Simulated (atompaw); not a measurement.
# Plane-wave convergence, PAW (atompaw) potential for europium (Eu)

europium, PAW, made with atompaw 4.2.0.5 (PBE, scalar-relativistic). Core [Kr] 4d10 4f7, reference 5s2 5p6 5d0 6s1 6p0 (charge +1). Waves: 5s (bound): rc 2.10 bohr; 6s (bound): rc 3.00 bohr; 5p (bound): rc 2.15 bohr; 6p (bound, empty): rc 2.95 bohr; 5d (bound, empty): rc 3.00 bohr; 5d channel at 1.9 Ry: rc 3.00 bohr; 5f channel at 0.4 Ry: rc 3.00 bohr; 5f channel at 2.9 Ry: rc 3.00 bohr. Local part: bessel scheme, radius 2.20 bohr. Core correction: smooth core density matched at 1.85 bohr. Augmentation charge: besselshape compensation charge, radius 2.70 bohr; PAW radius 3.00 bohr; waves and projectors: custom rrkj vanderbiltortho.

The pseudo-atom Hamiltonian at the reference potential is diagonalised in spherical Bessel functions j_l(qr) that vanish at 20 bohr, with q² up to the cutoff. All-electron valence levels (Ry): 5s -3.7421, 6s -0.6267, 5p -2.2054, 6p -0.3924, 5d -0.5239.

Question: How do the lowest levels (Ry) of each channel move with the cutoff, and are there ghosts?

Answer:

| cutoff (Ry) | s #1 | s #2 | p #1 | p #2 | p #3 | d #1 | d #2 | f #1 | f #2 | Σ f·Δε (mRy) |
| --- | --- | --- | --- | --- | --- | --- | --- | --- | --- | --- |
| 8 | -3.7129 | -0.6267 | -2.1637 | -0.3476 | -0.1153 | -0.5175 | -0.1514 | -0.0802 | 0.0169 | 308.6 |
| 12 | -3.7411 | -0.6267 | -2.1914 | -0.3792 | -0.1269 | -0.5237 | -0.1519 | -0.0802 | 0.0169 | 86.0 |
| 18 | -3.7418 | -0.6267 | -2.2050 | -0.3919 | -0.1310 | -0.5239 | -0.1520 | -0.0802 | 0.0169 | 3.0 |
| 21 | -3.7419 | -0.6267 | -2.2051 | -0.3921 | -0.1311 | -0.5239 | -0.1520 | -0.0802 | 0.0169 | 2.4 |
| 30 | -3.7421 | -0.6267 | -2.2054 | -0.3924 | -0.1312 | -0.5239 | -0.1520 | -0.0803 | 0.0168 | 0.5 |
| 40 | -3.7421 | -0.6267 | -2.2054 | -0.3924 | -0.1312 | -0.5239 | -0.1520 | -0.0803 | 0.0168 | 0.3 |
| 400 | -3.7421 | -0.6267 | -2.2054 | -0.3924 | -0.1312 | -0.5239 | -0.1520 | -0.0803 | 0.0168 | 0.0 |

Result: no extra level below or beside the all-electron valence levels (s, p, d, f tested); 10 mRy is reached at 18 Ry and 1 mRy at 30 Ry.

Run time: the atompaw run behind this took 11 s of wall time on one thread (processor not recorded).
